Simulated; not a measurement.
Reactions of C₃H₆AlFSi, SMILES `FC[C]1=[C]([SiH3])[AlH]1`.

Gas-phase electronic energies from the program, PBE0-D4/def2-TZVP geometries. CBS: MP2 limit from def2 TZ/QZ plus the TZ coupled-cluster correction, frozen cores. This one scheme is used for every species, atoms too. DFT in def2-TZVPP. No spin–orbit coupling; open shells (•) take unrestricted orbitals. Spin–orbit coupling would lower the free atoms: a little for Al, C, F, Si. def2 core potentials past Kr. For In outer-core shells are correlated without core-valence functions, so the limit isn't a true one: a few kJ/mol of doubt a bond, and 10 to 20 or more in all where bonds break to atoms. One conformer a species, not always the lowest.

```tsv
reaction	CCSD(T)/CBS(def2) (kJ/mol)
`FC[C]1=[C]([SiH3])[AlH]1` + `O[SiH2]F` → `F[SiH2]O[SiH3]` + `FC[C]1=[CH][AlH]1`	-81
`FC[C]1=[C]([SiH3])[AlH]1` + `[OH][In]([OH])[Cl]` → `[OH][In]([Cl])[O][SiH3]` + `FC[C]1=[CH][AlH]1`	?
`FC[C]1=[C]([SiH3])[AlH]1` → `FC[C]1=[CH][AlH]1` + `[SiH2]`	258
`FC[C]1=[C]([SiH3])[AlH]1` → Al• + 3 C• + F• + 6 H• + Si•	4312
`FC[C]1=[C]([SiH3])[AlH]1` + `OB[SiH3]` → `[SiH3]BO[SiH3]` + `FC[C]1=[CH][AlH]1`	?
`FC[C]1=[C]([SiH3])[AlH]1` + `NC(O)(O)F` → `OC(O)(F)N[SiH3]` + `FC[C]1=[CH][AlH]1`	-19
`FC[C]1=[C]([SiH3])[AlH]1` + `OBS` → `[SiH3]OBS` + `FC[C]1=[CH][AlH]1`	-62
`FC[C]1=[C]([SiH3])[AlH]1` + H₂ → `FC[C]1=[CH][AlH]1` + SiH₄	2
`FC[C]1=[C]([SiH3])[AlH]1` + `OCF` → `FCO[SiH3]` + `FC[C]1=[CH][AlH]1`	?
```

(1) Fill in the missing values. (An estimate is asked.)

Largest T1 diagnostic: 0.018, for Al•.

Answers

(1) Computed: `FC[C]1=[C]([SiH3])[AlH]1` + `[OH][In]([OH])[Cl]` → `[OH][In]([Cl])[O][SiH3]` + `FC[C]1=[CH][AlH]1`: -77.7 kJ/mol; `FC[C]1=[C]([SiH3])[AlH]1` + `OB[SiH3]` → `[SiH3]BO[SiH3]` + `FC[C]1=[CH][AlH]1`: -59.3 kJ/mol; `FC[C]1=[C]([SiH3])[AlH]1` + `OCF` → `FCO[SiH3]` + `FC[C]1=[CH][AlH]1`: -58.6 kJ/mol.

Wall times of runs on species here (2 to 12 atoms): PBE0-D4/def2-TZVPP single point (17 runs), 0.05 to 6.5 s each on 2 to 4 threads; PBE0-D4/def2-TZVP relaxation (17 runs), 0.15 s to 3.7 min each on 2 to 4 threads; CCSD(T)/def2-TZVPP single point (17 runs), 0.1 s to 9.7 min each on 2 to 4 threads, plus one NVIDIA H100 GPU for one of the runs; PBE0-D4/def2-TZVP vibrational analysis (14 runs), 0.15 s to 4.7 min each on 2 to 4 threads. They ran on various AMD EPYC, Arm Neoverse and Intel Xeon processors (where recorded). Some hosts and some GPUs were shared, and the program was a development build.
